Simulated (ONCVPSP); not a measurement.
# Scattering properties, ONCV potential for radium (Ra)

ONCVPSP 4.0.1 input, shortened (lines: element, Z, core and valence counts, functional; n l f; lmax; l rc ep ncon nbas qcut; lloc lpopt rc5 dvloc0; l nproj debl; icmod fcfact rcfact), PBEsol, fully relativistic:

```
  Ra 88.00   13    3  -116133      upf
    1    0    2.00
    2    0    2.00
    2    1    6.00
    3    0    2.00
    3    1    6.00
    3    2   10.00
    4    0    2.00
    4    1    6.00
    4    2   10.00
    4    3   14.00
    5    0    2.00
    5    1    6.00
    5    2   10.00
    6    0    2.00
    6    1    6.00
    7    0    2.00
    2
    0    2.80    0.00    4    7    5.20
    1    3.00    0.00    4    8    4.30
    2    2.70    0.17    5   10    3.90
    2    5    2.70    0.00
    0    2    1.90
    1    1    1.60
    2    0    2.20
    4    0.50    0.00
```

Open shells are filled in proportion to 2j + 1.

In the d channel the program set the typed energies aside and used 0.050 Ha (j = l + 1/2; the other j can differ).

The phase is arctan(r·R′/R) of the radial function R(r), unwrapped; energies in Ha, scanned from -3 to 5 Ha. A pole is an energy at which the radial function vanishes at the test radius. The pseudo phase is shifted by a multiple of π to meet the all-electron one at the reference energy, and phase errors are pseudo minus all-electron; the curves can meet again beyond the range given. Levels narrower than the energy grid can be missing from the lists of poles. n/a: not evaluated, since a narrow level or a reset projector energy made the automatic matching unsafe.

```
channel  radius (bohr)  reference energy (Ha)  poles, all-electron  poles, pseudo  unbroken range about the reference energy with phases within 0.05 rad  phase error 1 Ha above the reference energy (rad)
      s           2.85                  -0.12          -1.16, 2.15    -1.16, 2.15                                                        the whole range                                             +0.000
   p3/2           3.04                  -0.56          -0.31, 2.64    -0.31, 2.08                                                              below 0.3                                             -0.112
   p1/2           3.04                  -0.76          -0.62, 2.20    -0.62, 1.96                                                              below 0.2                                             -0.064
   d5/2           2.75                   0.05          -2.44, 1.09     1.01, 4.27                                                             0.0 to 1.5                                             -0.022
   d3/2           2.75                   0.05                 1.00     1.01, 4.27                                                                    n/a                                                n/a
```

Phases in the d3/2 channel:

```json
{"E (Ha)": "-2.98", "all-electron": "1.381", "pseudo": "-1.756"}
{"E (Ha)": "-2.54", "all-electron": "-1.760", "pseudo": "-1.776"}
{"E (Ha)": "-2.10", "all-electron": "-1.801", "pseudo": "-1.805"}
{"E (Ha)": "-1.66", "all-electron": "-1.846", "pseudo": "-1.849"}
{"E (Ha)": "-1.22", "all-electron": "-1.922", "pseudo": "-1.924"}
{"E (Ha)": "-0.78", "all-electron": "-2.094", "pseudo": "-2.091"}
{"E (Ha)": "-0.34", "all-electron": "-2.758", "pseudo": "-2.708"}
{"E (Ha)": "0.10", "all-electron": "-4.183", "pseudo": "-4.137"}
{"E (Ha)": "0.54", "all-electron": "-4.564", "pseudo": "-4.551"}
{"E (Ha)": "0.98", "all-electron": "-4.706", "pseudo": "-4.705"}
{"E (Ha)": "1.42", "all-electron": "-4.808", "pseudo": "-4.822"}
{"E (Ha)": "1.86", "all-electron": "-4.937", "pseudo": "-5.010"}
{"E (Ha)": "2.30", "all-electron": "-5.288", "pseudo": "-6.024"}
{"E (Ha)": "2.74", "all-electron": "-6.934", "pseudo": "-7.482"}
{"E (Ha)": "3.18", "all-electron": "-7.554", "pseudo": "-7.698"}
{"E (Ha)": "3.62", "all-electron": "-7.702", "pseudo": "-7.781"}
{"E (Ha)": "4.06", "all-electron": "-7.770", "pseudo": "-7.833"}
{"E (Ha)": "4.50", "all-electron": "-7.814", "pseudo": "-7.876"}
{"E (Ha)": "4.94", "all-electron": "-7.848", "pseudo": "-7.923"}
```

Run time: the ONCVPSP run behind this took 8.4 s of wall time on one thread (processor not recorded).
